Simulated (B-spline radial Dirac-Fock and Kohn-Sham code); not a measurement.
X-ray lines that fill the L1 vacancy in No

System: the free nobelium atom, [Rn] 5f14 7s2.

The run's input, task.json:

```json
{"items": [{
  "Z": 102,
  "q": 0,
  "cfg": [[1, 0, 2], [2, 0, 2], [2, 1, 6], [3, 0, 2], [3, 1, 6], [3, 2, 10], [4, 0, 2], [4, 1, 6], [4, 2, 10], [4, 3, 14], [5, 0, 2], [5, 1, 6], [5, 2, 10], [5, 3, 14], [6, 0, 2], [6, 1, 6], [7, 0, 2]],
  "A": 259,
  "rrms": 5.8989,
  "do": ["binding", "quiet", "decay"],
  "holes": ["K", "L1", "L2", "L3", "M1", "M2", "M3", "M4", "M5", "N1", "N2", "N3", "N4", "N5", "N6", "N7"]
}]}
```

Run with: `python xray_run.py task.json out`

Calculated with a radial B-spline solver, using independent-particle radiative and Coulomb Auger rates from relativistic LDA hole-state orbitals, with Dirac-Fock energies.

```
       line  multipole  energy (eV)  rate (s⁻¹)  share (%)  tabulated share (%)
      L1-L3         E1       7380.6    6.35e+14       9.90                 10.0
Lβ4 (L1-M2)         E1      21992.3    2.35e+15       36.7                 36.7
Lβ3 (L1-M3)         E1      23519.1    1.48e+15       23.2                 23.0
      L1-M4         E2      24200.5    1.35e+14       2.11                 2.12
      L1-M5         E2      24486.1    1.99e+14       3.11                 3.13
Lγ2 (L1-N2)         E1      27335.9    6.52e+14       10.2                 10.2
Lγ3 (L1-N3)         E1      27757.4    5.06e+14       7.89                 7.87
      L1-N4         E2      28082.3    2.48e+13      0.388                0.397
      L1-N5         E2      28156.3    4.02e+13      0.627                0.641
      L1-N7         E3      28605.6    7.75e+11     0.0121                    –
      L1-O2         E1      28825.2    1.76e+14       2.75                 2.74
Lγ4 (L1-O3)         E1      28934.0    1.40e+14       2.18                 2.15
      L1-O4         E2      29063.8    5.15e+12     0.0804                    –
      L1-O5         E2      29080.1    8.41e+12      0.131                    –
      L1-P2         E1      29191.1    2.96e+13      0.462                    –
      L1-P3         E1      29208.4    2.00e+13      0.311                    –
```

The listed lines hold 100.0 % of the radiative rate. The radiative width is 4.22 eV in the length form and 4.26 eV in the velocity form; the two differ because the transition energies are not eigenvalue differences of the potential that gave the orbitals. Tabulated shares: Scofield radiative rates as tabulated in xraylib 4.2.
